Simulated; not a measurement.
At XI, 75 electrons, occupied as [Xe] 4f14 5d7.

Calculated with a radial shooting solver on a logarithmic mesh with Libxc functionals: non-relativistic Kohn-Sham, LDA (Slater exchange, Perdew-Wang correlation), spin-unpolarised, spherical densities, point nucleus; relativity is left out, which matters for an element this heavy.

Energy parts (hartree):
total: -21233.7863
kinetic: 21227.5784
electron-nucleus: -50063.7687
Hartree: 7971.6212
exchange-correlation: -369.2172

Orbitals (lengths in bohr, moments of r in powers of bohr; <r^-3> diverges for s and p1/2; r(max) is where P^2 peaks):
| orbital | occ. | eigenvalue (hartree) | <r^-3> | r(max) |
|---|---|---|---|---|
| 1s | 2 | -3133.183 | - | 0.01182 |
| 2s | 2 | -537.5890 | - | 0.06412 |
| 2p | 6 | -518.8212 | 21940 | 0.04965 |
| 3s | 2 | -134.7508 | - | 0.1743 |
| 3p | 6 | -125.7137 | 4870 | 0.1636 |
| 3d | 10 | -108.7890 | 877.3 | 0.1279 |
| 4s | 2 | -35.46499 | - | 0.3845 |
| 4p | 6 | -31.43320 | 1201 | 0.3822 |
| 4d | 10 | -23.94932 | 195.3 | 0.3715 |
| 4f | 14 | -13.71315 | 46.77 | 0.3224 |
| 5s | 2 | -10.85482 | - | 0.8125 |
| 5p | 6 | -9.38402 | 265.4 | 0.8446 |
| 5d | 7 | -6.85760 | 35.36 | 0.9288 |

The highest occupied level is 5d at -186.60 eV. Summed over all electrons, <r^2> = 22.13 bohr^2, which gives a Langevin (diamagnetic) susceptibility term of -17.5 x 10^-6 cm^3/mol. Virial ratio -V/T = 2.00029. The density falls to 0.001 e/bohr^3 at r = 2.33 bohr. The electron density at the nucleus is 4.413e+05 e/bohr^3.

Run time: the run behind this took 0.11 s (wall time) on one thread (processor not recorded).
